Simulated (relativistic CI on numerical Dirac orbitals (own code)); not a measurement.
**Rf XXX: sensitivity of the levels to the model**

Base calculation: Dirac-Coulomb-Breit CI, orbitals from a KLI potential per configuration, model QED (radiative potential, 1s self-energy scaled to tabulated hydrogen-like ionisation energies), unscaled Slater integrals.

Configurations in the expansion (outside the closed core [Kr] 4d10 4f14): 5s2.5p6.5d7, 5s2.5p6.5d6.5f, 5s2.5p5.5d8, 5s2.5p4.5d9, 5s2.5p6.5d6.6s, 5s2.5p6.5d6.5g, 5s.5p6.5d8, 5s2.5p6.5d6.6p, 5s2.5p6.5d5.5f.6s, 5s2.5p6.5d5.6s2, 5p6.5d9, 5s2.5p6.5d6.6d, 5s2.5p6.5d5.6p2, 5s.5p5.5d9, 5s2.5p6.5d6.7s, 5s.5p6.5d7.6s. Levels of other configurations are missing.

Variants: (1) P86 correlation estimate; (2) only the first configuration. Shifts of the energy above 5s2.5p6.5d7 4F_9/2, in cm⁻¹, for the lowest level and the first level of each name with at least 55 % of one term (blank where a level changes its place among those of its configuration and J or its character, or is not in the variant):

```
               Level     Base  Δ(1)   Δ(2)
  5s2.5p6.5d7 4F_9/2        0     0      0
  5s2.5p6.5d7 4F_7/2   178931     0   -415
  5s2.5p6.5d7 4P_5/2   203955    +3  +2359
 5s2.5p6.5d7 2H_11/2   218172     0   -343
  5s2.5p6.5d7 2F_7/2   229815    +3  +2985
  5s2.5p6.5d7 2F_5/2   236755    +5  +4843
  5s2.5p6.5d7 2D_3/2   276812    +8  +8332
  5s2.5p6.5d7 4F_5/2   375314     0   +686
  5s2.5p6.5d7 2H_9/2   399705     0    -32
5s2.5p5.5d8 4G°_11/2  1298708  +915
```

At this charge energies of transitions that change n are usually good to better than 1 %, and those within a shell (Δn = 0) to a few per cent. Terms inside the open d or f shell come out 10 to 20 % too wide with unscaled integrals.

Ionisation energy from the two ground configurations alone: base 899.065 eV; P86 correlation estimate 901.106 eV. The NIST ASD value (theoretical) is 899 eV.

LS names give the leading component of a level, which can be under half, so a name can repeat, a term be missing and a line seem to break the LS rules.

Timing: 3 timed runs behind this took 0.15 to 3.4 s of wall time each, on one thread (processor not recorded).
